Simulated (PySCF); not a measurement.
Dipole response of At⁺ (astatine, charge +1)

[Xe] 4f14 5d10 6s2 6p4, high-spin 3P determinant. Computed with PySCF 2.14 in aug-cc-pwCVTZ-DK3 with one added diffuse shell each of s, d, f type (12s10p9d6f1g, 138 functions), with the spin-free X2C one-electron Hamiltonian (Gaussian nucleus). Coupled (time-dependent) response in atomic units; α is the mean over directions.

```
method  mean α (bohr³)         α xx, yy, zz  C₆ (like pair)  S(−4)
   UHF           23.58  22.73, 25.27, 22.73           236.4  95.82
```

S(−4) is the Cauchy moment in α(ω) = α(0) + S(−4) ω² + …

Spin-orbit coupling is absent.

α(iu) at UHF:

```csv
u (hartree),α(iu) (bohr³)
0,23.58
0.0500,23.34
0.100,22.67
0.200,20.38
0.300,17.60
0.500,12.62
0.750,8.564
1.00,6.195
1.50,3.788
2.00,2.635
3.00,1.537
5.00,0.7219
```

For an ion, C₆ is the dispersion term alone; charge-induced terms of lower order in 1/R come first.

The components differ because the open shell of this determinant is not spherical; for a pure term their mean is the scalar polarisability.

Spin-orbit coupling is strong in this species (close to jj coupling), so the high-spin LS determinant is a model state, not a physical level.
